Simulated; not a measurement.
(1) Predict a relaxed structure of (Me2Ga-mu-NCS)2 (C₆H₁₂Ga₂N₂S₂), charge 0, singlet, at r2SCAN-D4/def2-SVP.

Answers

(1) 
```
atom    x (Å)    y (Å)    z (Å)
 Ga1  -0.4347   1.4783   0.0206
  C2  -2.1632   1.7714  -0.8475
  C3   0.8563   2.6498   0.9081
  N4   0.6448   0.2066  -1.1917
  C5   1.2205   0.3900  -2.2482
  S6   1.9649   0.6271  -3.6141
 Ga7   0.4341  -1.4785  -0.0212
  C8   2.1571  -1.7893   0.8515
  C9  -0.8625  -2.6356  -0.9194
 N10  -0.6359  -0.2041   1.1966
 C11  -1.2022  -0.3846   2.2587
 S12  -1.9347  -0.6181   3.6317
 H13  -2.8975   2.1674  -0.1268
 H14  -2.0708   2.4969  -1.6721
 H15  -2.5547   0.8277  -1.2574
 H16   0.3900   3.1750   1.7569
 H17   1.7096   2.0674   1.2869
 H18   1.2387   3.4091   0.2073
 H19   2.5752  -0.8439   1.2285
 H20   2.0446  -2.4817   1.7008
 H21   2.8787  -2.2311   0.1462
 H22  -1.7285  -2.0509  -1.2641
 H23  -0.4060  -3.1269  -1.7935
 H24  -1.2238  -3.4220  -0.2378
```
 This is one stationary point.

The r2SCAN-D4/def2-SVP relaxation behind this (24 atoms in its input) took 90 s of wall time on 4 threads of Arm Neoverse V2. Command: `dft run in.yaml --threads 4 --pin off --events-out ev --progress --plain --max-ram 6963MiB`. The host was shared with other jobs. The program was a development build.
